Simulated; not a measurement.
Reactions of H4O2SiZn (`O[SiH2][O][ZnH]`).

Gas-phase electronic energies from the program, PBE0-D4/def2-TZVP geometries. CCSD(T)/CBS is the MP2 limit (def2-TZVPP, def2-QZVPP) plus CCSD(T) − MP2 in def2-TZVPP, frozen cores. This one scheme is used for every species, atoms too. For atomizations the MP2-based limit and the directly extrapolated one differ by several kJ/mol either way, and by 10 to 25 for some Ge, Se and Sn compounds, so smaller differences from it don't rank the levels. DFT in def2-TZVPP. B3LYP here is the variant with VWN-RPA as its local correlation; programs differ in this. No spin–orbit coupling; open shells (•) take unrestricted orbitals. Spin–orbit coupling would lower the free atoms: a little for O, Si. For Br, Ga, Ge outer-core shells are correlated without core-valence functions, so the limit isn't a true one: a few kJ/mol of doubt a bond, and 10 to 20 or more in all where bonds break to atoms. Scalar relativity is left out up to krypton. One conformer a species, not always the lowest.

```
                                                                         reaction  CCSD/CBS(def2) (eV)  B3LYP-D4 (eV)  MP2/CBS(def2) (eV)  ωB97M-V (eV)  CCSD(T)/CBS(def2) (eV)
                       `O[SiH2][O][ZnH]` + `COBCS` → `CO[BH][ZnH]` + `O[SiH2]OCS`                 2.11           1.92                2.18          1.95                    2.08
                           `O[SiH2][O][ZnH]` + `BCl` → `Cl[BH][ZnH]` + `O[SiH2]O`                 1.08           1.02                1.11          0.99                    1.06
                                `O[SiH2][O][ZnH]` + H–F → `F[SiH2][O][ZnH]` + H₂O                -0.52          -0.53               -0.49         -0.51                   -0.51
                                `O[SiH2][O][ZnH]` → 4 H• + 2 O• + Si• + Zn (atom)                26.55          26.41               27.64         26.80                   26.93
  `O[SiH2][O][ZnH]` + `CO[SiH](O)[SiH3]` → `[SiH3][O][ZnH]` + `CO[SiH](O)[SiH2]O`                 0.43           0.41                0.43          0.45                    0.45
                               `O[SiH2][O][ZnH]` + HBr → `[ZnH][O][SiH2]Br` + H₂O                -0.06          -0.01               -0.12         -0.03                   -0.08
`O[SiH2][O][ZnH]` + `[CH3][Ga]1[CH2][S]1` → `O[SiH2][Ga]1[CH2][S]1` + `C[O][ZnH]`                 2.35           2.13                2.45          2.29                    2.32
                      `O[SiH2][O][ZnH]` + `CNC=O` → `C[N]([ZnH])C=O` + `O[SiH2]O`                 0.53           0.51                0.47          0.50                    0.49
                 `O[SiH2][O][ZnH]` + `[OH][GeH3]` → `[ZnH][O][GeH3]` + `O[SiH2]O`                 0.15           0.13                0.11          0.14                    0.14
                                  `O[SiH2][O][ZnH]` + H₂ → `[SiH3][O][ZnH]` + H₂O                 0.94           0.97                1.03          1.00                    0.97
```

Largest T1 diagnostic: 0.017, for Zn (atom).

Wall times of runs on species here (2 to 14 atoms): PBE0-D4/def2-TZVPP single point (23 runs), 0.05 to 6 s each on 2 to 4 threads, plus one NVIDIA H100 GPU for one of the runs; CCSD(T)/def2-QZVPP single point (6 runs), 0.15 to 29 s each on 2 to 4 threads; B97M-V/def2-TZVPP single point (20 runs), 0.15 to 18 s each on 2 to 4 threads; CCSD(T)/def2-TZVPP single point (14 runs), 0.1 s to 5.9 min each on 2 to 4 threads, plus one NVIDIA H100 GPU for one of the runs; PBE0-D4/def2-TZVP relaxation (23 runs), 0.15 s to 3.9 min each on 2 to 4 threads, plus one NVIDIA H100 GPU for one of the runs; PBE0-D4/def2-TZVP vibrational analysis (20 runs), 0.15 s to 4.1 min each on 2 to 4 threads. They ran on various AMD EPYC, Arm Neoverse and Intel Xeon processors (where recorded). Some hosts and some GPUs were shared, so the times are rough. The program was a development build.
